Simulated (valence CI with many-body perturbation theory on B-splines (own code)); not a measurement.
# Energy levels of Md⁹⁶⁺

Method: relativistic CI+MBPT: three valence electrons over a frozen Dirac-Fock core [He], radial functions for each j: 11 s, 11 p, 10 d, 8 f, 5 g, 2 h, with the one-electron correlation potential Σ1 (screened to all orders), the two-electron term Σ2, the three-electron term Σ3, Breit, model QED; selected single and double excitations, second order for the rest, scaled by the run's own slope (own B-spline code, finite nucleus).

The last digits are not significant, and no measured levels were compared; by estimate large intervals hold to a few tenths of a per cent, small ones and those within an open d or f shell to about a per cent.

Levels 181 to 195 of 195, with energies above the lowest level, (2s^2 2p1/2) J=1/2. "Leading %" is the weight of the configuration and term that name the level; weights of strongly mixed levels are sums over their largest components and can fall short, so below about 35 % the name and the second component can differ from the true leading terms, or belong to a minority configuration. In the jj column 3d3/2^4 stands for four electrons in 3d with j = 3/2. Lifetimes count E1, E2, E3, M1 and M2 decay at the calculated energies, and are blank where another channel may lead or the interval is too uncertain; long ones can be off by a factor of two.

```
No.  Configuration  Term     J  E (× 10³ cm⁻¹)  Leading %  Lifetime      g              Leading jj
181       2s 2p 5f    2F   7/2          284720         31   1.49 fs  1.134  2s 2p1/2 5f7/2 (100 %)
182       2s 2p 5g   2H°   9/2          284730         42   2.52 fs  0.957  2s 2p1/2 5g7/2 (100 %)
183       2s 2p 5g   4H°   7/2          284730         32   2.52 fs  0.901  2s 2p1/2 5g7/2 (100 %)
184       2s 2p 5g   2F°   5/2          284730         43   2.52 fs  0.777  2s 2p1/2 5g7/2 (100 %)
185       2s 2p 5f    2D   5/2          284730         42   1.49 fs  1.103  2s 2p1/2 5f7/2 (100 %)
186       2s 2p 5g   2H°  11/2          284940         43   2.59 fs  1.125  2s 2p1/2 5g9/2 (100 %)
187       2s 2p 5g   4F°   9/2          284940         32   2.59 fs  1.106  2s 2p1/2 5g9/2 (100 %)
188       2s 2p 5g   2F°   7/2          284940         42   2.59 fs  1.072  2s 2p1/2 5g9/2 (100 %)
189         2p2 5p   2P°   3/2          287330         37   1.97 fs  1.323    2p1/2^2 5p3/2 (99 %)
190         2p2 5d    2D   3/2          287410         44   1.80 fs  0.788    2p1/2^2 5d3/2 (99 %)
191         2p2 5d    2D   5/2          288220         38    752 as  1.190    2p1/2^2 5d5/2 (99 %)
192         2p2 5f   2F°   5/2          288250         43   1.45 fs  0.846    2p1/2^2 5f5/2 (99 %)
193         2p2 5f   2F°   7/2          288620         39   1.50 fs  1.133    2p1/2^2 5f7/2 (99 %)
194         2p2 5g    2G   7/2          288620         42   2.52 fs  0.878    2p1/2^2 5g7/2 (99 %)
195         2p2 5g    2G   9/2          288830         39   2.59 fs  1.101    2p1/2^2 5g9/2 (99 %)
```

The run behind this took 71 s of wall time on one thread of Arm Neoverse V2. The host was shared with other jobs.
